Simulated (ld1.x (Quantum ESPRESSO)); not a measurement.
## Varying the TM potential for neptunium (Np)

Base potential:

Np, norm-conserving Troullier–Martins (Kleinman–Bylander form), made with ld1.x (Quantum ESPRESSO) 7.5 (Wu–Cohen, scalar-relativistic). Core [Xe] 4f14, reference 5d10 5f4 6s2 6p6 6d1 7s2 7p0. Waves: 6s (bound): rc 2.50 bohr; 5d (bound): rc 0.95 bohr; 5f (bound): rc 1.35 bohr; 6p (bound): rc 2.30 bohr. Local part: the p channel. Core correction: a·sin(br)/r model core inside 0.60 bohr.

Occupied shells without a wave of their own: 6d, 7s. They enter only through the test configuration that unscreens the potential, and ld1.x also counts them in the model core charge.

Cutoffs, loose and tight: the cutoffs (Ry, on a coarse ladder) from which the occupation-weighted sum of valence levels, in a spherical-Bessel basis at the reference potential, stays within 10 and 1 mRy of its value at 400 Ry. They do not see the model core or the augmentation charge, which bear on the density cutoff. Test errors are all-electron minus pseudo excitation energies from the reference, over the configurations 5d10 5f4 6s2 6p6 6d1 7s1 7p0; 5d10 5f4 6s2 6p6 6d1 7s0 7p0; 5d10 5f4 6s2 6p6 6d0 7s0 7p0; 5d10 5f5 6s2 6p6 6d0 7s2 7p0; 5d10 5f4 6s2 6p6 6d2 7s1 7p0; 5d10 5f4 6s2 6p6 6d1 7s0 7p1; 5d10 5f5 6s2 6p6 6d0 7s1 7p0. A dash means not determined; rows that change the core or the reference have their own tests. The largest error is taken over the tests solved by every variant that gives reliable tests at all: 5d10 5f4 6s2 6p6 6d0 7s0 7p0; 5d10 5f4 6s2 6p6 6d1 7s0 7p0; 5d10 5f4 6s2 6p6 6d1 7s1 7p0; 5d10 5f4 6s2 6p6 6d2 7s1 7p0; 5d10 5f5 6s2 6p6 6d0 7s1 7p0; 5d10 5f5 6s2 6p6 6d0 7s2 7p0.

With those shells counted twice in exchange and correlation these files are broken, and their errors move erratically; no question is asked of them.

A true bound ghost makes a file unfit for plane-wave use even where its test errors are small: the radial tests pick states by their node count and pass the ghost by. Where a test does run into it, the solver fails or the error is huge.

```tsv
change	outcome	cutoff, loose	cutoff, tight	bound ghosts	largest test error (meV)
base	generated, misses its reference levels by 1.15 eV	180 Ry	300 Ry	none	-4141
local potential all-electron potential smoothed inside 0.85 bohr (lloc = -1)	generated	180 Ry	300 Ry	s, p	-1323
wave 5f (bound): rc 1.35 bohr becomes 5f (bound): rc 1.28 bohr	generated, misses its reference levels by 1.15 eV	180 Ry	300 Ry	none	-4140
functional PBE	generated, misses its reference levels by 1.12 eV	180 Ry	300 Ry	none	-3836
wave 5d (bound): rc 0.95 bohr becomes 5d (bound): rc 1.06 bohr	generated, misses its reference levels by 1.15 eV	160 Ry	200 Ry	none	-4141
wave 6p (bound): rc 2.30 bohr becomes 6p (bound): rc 1.50 bohr	generated, misses its reference levels by 1.04 eV	180 Ry	300 Ry	none	-3071
type TM semilocal; local potential the s channel	failed: run_pseudo: Errors in PS-KS equation	–	–	–	–
wave 6s (bound): rc 2.50 bohr becomes 6s (bound): rc 3.58 bohr	failed: run_pseudo: Errors in PS-KS equation	–	–	–	–
core [Xe] 4f14 5d10, valence charge 15; reference 5f3 6s2 6p6 6d2 7s2 7p0; waves now 6s (bound): rc 2.15 bohr; 6p (bound): rc 2.10 bohr; 6d (bound): rc 3.25 bohr; 5f (bound): rc 1.30 bohr; local potential all-electron potential smoothed inside 1.25 bohr (lloc = -1); core correction none	failed: run_pseudo: Errors in PS-KS equation	–	–	–	–
core correction a·sin(br)/r model core inside 0.88 bohr	generated, misses its reference levels by 1.15 eV	180 Ry	300 Ry	none	-4140
```

Time and hardware: 10 timed runs behind this (3 unconverged or failed) lasted 0.71 to 4.3 s of wall time each (median 2.8 s), on one thread (processor not recorded).
